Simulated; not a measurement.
`Br[SiH]1BC1`. Charge 0, multiplicity 1.

```xyz
8

Br    1.114    1.308    2.317
Si    0.786    0.642    0.230
B     0.362   -1.134   -0.243
C    -0.855   -0.326   -0.490
H     0.845    1.844   -0.627
H     0.512   -2.228    0.189
H    -0.905    0.550   -1.146
H    -1.859   -0.656   -0.230
```

Task: What are the harmonic wavenumbers in cm⁻¹ at PBE0-D4/def2-TZVP (finite differences of forces, unscaled)? (Best estimate.)

Result: the program gave: 142, 187, 306, 404, 558, 599, 639, 732, 781, 848, 872, 984, 1180, 1440, 2262, 2715, 3085, 3156.

Task: Is this a minimum?

Result: Yes, all 18 modes are real.

Task: Give the ideal-gas thermochemistry at 298.15 K and 1 bar (rigid rotor, harmonic oscillator; point group C1, symmetry number 1).

Result: Zero-point energy 125.0 kJ/mol; H(298) − E = 142.3 kJ/mol; entropy 322.4 J/(mol·K), of which translation 170.0, rotation 111.7, vibration 40.7; G(298) − E = 46.2 kJ/mol.

Wall-clock times of runs on this molecule (8 atoms): PBE0-D4/def2-TZVP relaxation, 65 s; PBE0-D4/def2-TZVP vibrational analysis, 4.9 min. They ran on 2 threads of Arm Neoverse N1. The hosts were shared with other jobs. The program was a development build.
